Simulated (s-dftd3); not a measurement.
H$_{2}$ClSi, charge +1, singlet, at a GFN2-xTB geometry (a state made from the parent by changing its charge); D3(bjm) for blyp (s-dftd3 1.4.0).

s-dftd3 was given this input:
```
$ s-dftd3 mol.xyz --bjm blyp --json dftd3.json --noedisp --grad

# file mol.xyz
4

Si    -0.94269567     0.01012546    -0.02707879
Cl     0.98099277    -0.01053681     0.02817887
H     -1.72598901     1.23865864    -0.06654742
H     -1.75314884    -1.20128934    -0.03339030
```

What does s-dftd3 print? Leave out banner, timings and long lists.


```
-----------------------------------
 s i m p l e   D F T - D 3  v1.4.0
-----------------------------------

Rational (Becke-Johnson) damping: blyp-D3(BJ)
---------------------
  s6         1.0000
  s8         1.8750
  s9         0.0000
  a1         0.4485
  a2         3.6107
 alp        14.0000
--------------------

Dispersion energy:      -7.7180228826422E-03 Eh

Gradient norm:           8.4443133768066E-04 Eh/a0
--------------------------------------------------
     #    Z           dE/dx      dE/dy      dE/dz
--------------------------------------------------
     1   14 Si   -1.265E-04  1.359E-06 -3.634E-06
     2   17 Cl    6.843E-04 -7.350E-06  1.966E-05
     3    1 H    -2.768E-04  1.936E-04 -1.060E-05
     4    1 H    -2.810E-04 -1.876E-04 -5.421E-06
--------------------------------------------------

Virial:
--------------------------------------------------
      component           x          y          z
--------------------------------------------------
          x       3.328E-03 -2.596E-05  9.545E-05
          y      -2.596E-05  8.792E-04 -1.297E-05
          z       9.545E-05 -1.297E-05  2.908E-06
--------------------------------------------------

[Info] JSON dump of results written to 'dftd3.json'
```
